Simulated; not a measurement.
Computed with an electronic-structure code on PBE0-D4/def2-TZVP structures; ΔE is electronic, products minus reactants. CCSD(T)/CBS is the MP2 limit (def2-TZVPP, def2-QZVPP) plus CCSD(T) − MP2 in def2-TZVPP, frozen cores. This one scheme is used for every species. For Ge outer-core shells are correlated without core-valence functions, which leaves a few kJ/mol of doubt a bond. Scalar relativity is left out up to krypton. One conformer a species, not always the lowest.

Consider the formal exchange of groups at a Ge–C bond: `[CH3][GeH2][C]#CF` + `BC` → `B[CH2][GeH2][CH3]` + `C#CF`.

```
            species  CCSD(T)/CBS(def2) energy (Eh)
`[CH3][GeH2][C]#CF`                    -2292.97901
               `BC`                      -65.83255
`B[CH2][GeH2][CH3]`                    -2182.42114
             `C#CF`                     -176.38388
```

(1) Work out ΔE.

Largest T1 diagnostic among the species: 0.013.

## Answers

(1) ΔE = (-2182.42114) + (-176.38388) − (-2292.97901) − (-65.83255) = 0.00654 Eh = +4.1 kcal/mol.

The D4 term adds −1.3 kcal/mol with B3LYP and −0.7 kcal/mol with PBE0; it sums over pairs of atoms, weighted by their polarisabilities, and B3LYP, whose exchange is more repulsive, gets the larger term. In def2-TZVPP, CCSD(T) changes the Hartree–Fock value by −5.1 kcal/mol (the triples alone add −0.6 kcal/mol) and MP2 changes it by −5.1 kcal/mol.

B3LYP here is the variant with VWN-RPA as its local correlation; programs differ in this.

Wall-clock times of runs on species here (4 to 13 atoms): PBE0-D4/def2-TZVPP single point (4 runs), 1.3 to 6.5 s each; PBE0-D4/def2-TZVP vibrational analysis (3 runs), 20 to 80 s each. They ran on 2 to 4 threads of various AMD EPYC, Arm Neoverse and Intel Xeon processors (where recorded). Some hosts were shared, so the times are rough. The program was a development build.
